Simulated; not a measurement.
No4+, 98 electrons, occupied as [Rn] 5f12 (the NIST ground configuration).

Method: scalar-relativistic Kohn-Sham, LB94 model potential, spin-polarised, spherical densities, finite nucleus; open shells are filled with parallel spins first (spin-orbit coupling, left out, can overturn this in heavy ions); Fermi nuclear charge, rms radius 5.9 fm (estimated from 0.836 A^(1/3) + 0.57 fm); computed with a radial shooting solver on a logarithmic mesh with Libxc functionals.

Energy parts (Ry):
part                    energy
kinetic             90534.2919
electron-nucleus  -188968.5845
Hartree             26494.9904
(The LB94 potential has no energy functional, so no total or exchange-correlation energy is given.)

Orbitals (lengths in bohr, moments of r in powers of bohr; <r^-3> diverges for s and p1/2; r(max) is where P^2 peaks; r(90%) holds 90 % of the orbital's charge):
| orbital | occ. | eigenvalue (Ry) | r(max) | <r^2> | <r^-3> | r(90%) |
|---|---|---|---|---|---|---|
| 1s down | 1 | -11057.41 | 0.006625 | 0.0001921 | - | 0.0218 |
| 1s up | 1 | -11057.41 | 0.006625 | 0.0001921 | - | 0.0218 |
| 2s down | 1 | -2159.541 | 0.04079 | 0.002828 | - | 0.0764 |
| 2s up | 1 | -2159.540 | 0.04079 | 0.002828 | - | 0.0764 |
| 2p down | 3 | -1720.173 | 0.03609 | 0.002697 | 75150 | 0.0769 |
| 2p up | 3 | -1720.173 | 0.03609 | 0.002697 | 75150 | 0.0769 |
| 3s up | 1 | -566.1155 | 0.1165 | 0.01819 | - | 0.185 |
| 3s down | 1 | -566.1087 | 0.1165 | 0.01819 | - | 0.185 |
| 3p up | 3 | -447.0036 | 0.1220 | 0.02044 | 18990 | 0.199 |
| 3p down | 3 | -446.9944 | 0.1220 | 0.02044 | 18990 | 0.199 |
| 3d up | 5 | -359.6889 | 0.1003 | 0.01721 | 1895 | 0.188 |
| 3d down | 5 | -359.6829 | 0.1003 | 0.01721 | 1895 | 0.188 |
| 4s up | 1 | -155.6297 | 0.2584 | 0.08239 | - | 0.386 |
| 4s down | 1 | -155.6108 | 0.2585 | 0.08241 | - | 0.386 |
| 4p up | 3 | -117.0266 | 0.2817 | 0.09926 | 5238 | 0.426 |
| 4p down | 3 | -117.0146 | 0.2817 | 0.09928 | 5236 | 0.426 |
| 4d up | 5 | -83.79350 | 0.2842 | 0.1070 | 487.2 | 0.449 |
| 4d down | 5 | -83.78295 | 0.2842 | 0.1070 | 487.0 | 0.449 |
| 4f up | 7 | -50.60170 | 0.2420 | 0.09998 | 113.4 | 0.449 |
| 4f down | 7 | -50.58633 | 0.2420 | 0.1000 | 113.4 | 0.449 |
| 5s up | 1 | -39.23992 | 0.5216 | 0.3303 | - | 0.766 |
| 5s down | 1 | -39.22923 | 0.5215 | 0.3300 | - | 0.765 |
| 5p up | 3 | -26.66128 | 0.5872 | 0.4309 | 1393 | 0.880 |
| 5p down | 3 | -26.63406 | 0.5870 | 0.4302 | 1397 | 0.879 |
| 5d up | 5 | -15.16207 | 0.6536 | 0.5762 | 109.0 | 1.03 |
| 5d down | 5 | -15.11875 | 0.6531 | 0.5749 | 109.4 | 1.03 |
| 6s up | 1 | -8.85518 | 1.080 | 1.532 | - | 1.66 |
| 6s down | 1 | -8.78498 | 1.079 | 1.535 | - | 1.66 |
| 6p up | 3 | -5.79870 | 1.311 | 2.378 | 234.0 | 2.09 |
| 6p down | 3 | -5.74054 | 1.313 | 2.394 | 231.8 | 2.10 |
| 5f up | 7 | -4.66637 | 0.7754 | 1.121 | 14.68 | 1.52 |
| 5f down | 5 | -4.60679 | 0.7739 | 1.122 | 14.76 | 1.52 |

The highest occupied level is 5f down at -62.679 eV. The electron density at the nucleus is 1.64e+07 e/bohr^3 (large components only). Summed over all electrons, <r^2> = 43.42 bohr^2, which gives a Langevin (diamagnetic) susceptibility term of -34.4 x 10^-6 cm^3/mol. Spin moment in Bohr magnetons: 2. The spin density at the nucleus is -13.76 e/bohr^3 (1s -0.04, 2s 0.72, 3s -11.20, 4s 18.58, 5s -31.05, 6s 9.22). For comparison, the ionisation energy in NIST's Atomic Spectra Database is 60 eV (theoretical). In exact Kohn-Sham theory the highest level is minus the ionisation energy, but local and semilocal functionals leave it too shallow, through self-interaction and a potential that decays too fast; potentials with the right tail come closer.

Run time: the calculation behind this took 0.37 s of wall time on one thread (processor not recorded).
